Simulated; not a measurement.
Consider the cleavage of the Si–Ga bond: `S[SiH2][GaH][I]` + `C=N` → `C=N[SiH2]S` + `[GaH2][I]`.

Program: an electronic-structure code. Geometries: PBE0-D4/def2-TZVP. ΔE: electronic, gas phase. CCSD(T)/CBS adds triple-zeta CCSD(T) − MP2 to the extrapolated MP2 energy (def2 sets, frozen cores). This one scheme is used for every species. DFT in def2-TZVPP. Elements past krypton have def2 core potentials. For Ga, I outer-core shells are correlated without core-valence functions, which leaves a few kJ/mol of doubt a bond. Scalar relativity is left out up to krypton. One conformer a species, not always the lowest.

`S[SiH2][GaH][I]`:

Z-matrix (Å, degrees):
```
Si
Ga 1 2.406
S 1 2.138 2 108.2
H 1 1.490 2 109.2 3 123.1
H 1 1.486 2 112.8 3 -117.0
I 2 2.513 1 111.3 3 -35.9
H 2 1.564 1 134.6 3 144.2
H 3 1.348 1 94.0 2 37.0
```

`C=N`:

```xyz
5

C    -0.373    0.097    0.059
N     0.781   -0.213    0.461
H    -0.667    0.191   -0.993
H    -1.153    0.292    0.798
H     1.412   -0.367   -0.326
```

`C=N[SiH2]S`:

Cartesian coordinates in Å:
```
C -1.248 -0.917 0.921
N -0.865 0.100 0.287
Si 0.534 0.139 -0.746
S 1.983 1.483 0.042
H -0.742 -1.895 0.888
H -2.138 -0.868 1.559
H 0.060 0.573 -2.081
H 1.241 -1.170 -0.831
H 1.175 2.554 -0.038
```

`[GaH2][I]`:

Z-matrix (Å, degrees):
```
Ga
I 1 2.491
H 1 1.558 2 115.9
H 1 1.558 2 115.9 3 -180.0
```

```tsv
species	r2SCAN0-D4 energy (Eh)
`S[SiH2][GaH][I]`	-2912.75249
`C=N`	-94.59514
`C=N[SiH2]S`	-783.49866
`[GaH2][I]`	-2223.85454
```

(1) Work out ΔE.

(2) What do rigid-rotor, harmonic-oscillator terms from PBE0-D4/def2-TZVP frequencies (298.15 K, 1 bar) make of the CCSD(T)/CBS value? (Best estimate.)

Largest T1 diagnostic among the species: 0.013.

Results:

(1) ΔE = (-783.49866) + (-2223.85454) − (-2912.75249) − (-94.59514) = -0.00557 Eh = -14.6 kJ/mol. CCSD(T)/CBS gives -10.3 kJ/mol.

(2) Computed: ΔZPE = -8.6 kJ/mol, ΔH = -20.9 kJ/mol, ΔS = -15 J/(mol·K), ΔG = -16.3 kJ/mol. Modes under 50 cm⁻¹ make the entropy rough.

In def2-TZVPP, CCSD(T) changes the Hartree–Fock value by +25.3 kJ/mol (the triples alone add +2.9 kJ/mol) and MP2 changes it by +19.8 kJ/mol. The D4 term adds +6.9 kJ/mol with B3LYP and +3.9 kJ/mol with PBE0; it sums over pairs of atoms, weighted by their polarisabilities, and B3LYP, whose exchange is more repulsive, gets the larger term. From PBE to PBE0 (25 % exact exchange), in def2-TZVPP and without D4, ΔE moves by −5.0 kJ/mol.

B3LYP here is the variant with VWN-RPA as its local correlation; programs differ in this.

Wall-clock times of runs on species here (4 to 9 atoms): PBE0-D4/def2-TZVPP single point (4 runs), 0.8 to 2.8 s each; r2SCAN0-D4/def2-TZVPP single point (4 runs), 2 to 4.7 s each; PBE0-D4/def2-TZVP relaxation (4 runs), 8.5 to 49 s each; CCSD(T)/def2-TZVPP single point (4 runs), 2.5 to 68 s each; PBE0-D4/def2-TZVP vibrational analysis (4 runs), 11 s to 1.8 min each. They ran on 2 to 4 threads of Intel Xeon 6975P-C or Intel Xeon Platinum 8488C (where recorded). Some hosts were shared, and the program was a development build.
